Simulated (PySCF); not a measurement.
# Pa⁸¹⁺ (protactinium, charge +81): Hartree-Fock from Schrödinger to Dirac-Coulomb-Breit

Occupied: 1s1/2, 2s1/2, 2p1/2, 2p3/2. Hartree-Fock calculated with PySCF 2.14 in an uncontracted even-tempered set (15 s from 25 bohr⁻², ratio 2.7; 13 p from 30 bohr⁻², ratio 2.7), Gaussian nucleus throughout. NR is non-relativistic, sf-X2C the spin-free one-electron X2C Hamiltonian, X2C adds the bare one-electron spin-orbit term, X2C-SNSO screens it by Boettger's factors, DC is four-component Dirac-Coulomb, and the Gaunt and Breit terms are added at first order (total energies over the DC spinors, levels after relaxing the spinors in that mean field). QED terms are absent. Levels marked empty are virtual spinors of this ion.

```tsv
level (eV)	NR	sf-X2C	X2C	X2C-SNSO
1s1/2	-106817.4	-121687.1	-121629.9	-121632.7
2s1/2	-24711.3	-29116.9	-29102.5	-29103.2
2p1/2	-24235.2	-25673.1	-28514.6	-28432.5
2p3/2	-24235.2	-25673.1	-24672.1	-24692.4
3s1/2 (empty)	-10423.7	-11848.2	-11845.6	-11845.7
3p1/2 (empty)	-10271.3	-10867.4	-11644.3	-11622.4
3p3/2 (empty)	-10271.3	-10867.4	-10585.6	-10591.4
```

Task: Where do the four-component calculations put these levels?

Result: 1s1/2: DC -121815.6, DC+Gaunt -121342.2, DC+Breit -121372.4; 2s1/2: DC -29133.5, DC+Gaunt -29077.8, DC+Breit -29082.0; 2p1/2: DC -28461.7, DC+Gaunt -28364.6, DC+Breit -28373.1; 2p3/2: DC -24710.8, DC+Gaunt -24652.1, DC+Breit -24660.9; 3s1/2 (empty): DC -11853.1, DC+Gaunt -11837.8, DC+Breit -11839.8; 3p1/2 (empty): DC -11630.2, DC+Gaunt -11604.8, DC+Breit -11608.0; 3p3/2 (empty): DC -10595.3, DC+Gaunt -10579.8, DC+Breit -10583.0 (eV).

| Hamiltonian | E (hartree) | E − E(DC) (hartree) | CPU seconds |
| --- | --- | --- | --- |
| NR | -15777.7877 | 1930.6052 | 0.25 |
| sf-X2C | -17635.3430 | 73.0498 | 0.19 |
| X2C | -17699.2405 | 9.1523 | 0.19 |
| X2C-SNSO | -17696.0862 | 12.3067 | 0.19 |
| DC | -17708.3929 | 0.0000 | 8.4 |
| DC+Gaunt | -17679.8574 | 28.5355 | 14 |
| DC+Breit | -17682.2406 | 26.1522 | 38 |

Weight of the small component: 1s1/2 0.124, 2s1/2 0.0299, 2p1/2 0.0299, 2p3/2 0.0257, 3s1/2 0.0120, 3p1/2 0.0119, 3p3/2 0.0107.

Koopmans' value for the highest occupied level at DC+Breit: 24660.9 eV, against an ionisation energy of 24660 ± 160 eV (theoretical estimate listed by NIST; NIST Atomic Spectra Database, ionization energies); the former lacks relaxation, correlation, QED and recoil.

The whole ladder took 63 s of wall time on 1 thread of Neoverse-V1 (shared host), launched as `OMP_NUM_THREADS=1 python relrun2.py TASK.json OUT` (a driver that calls PySCF for each Hamiltonian).
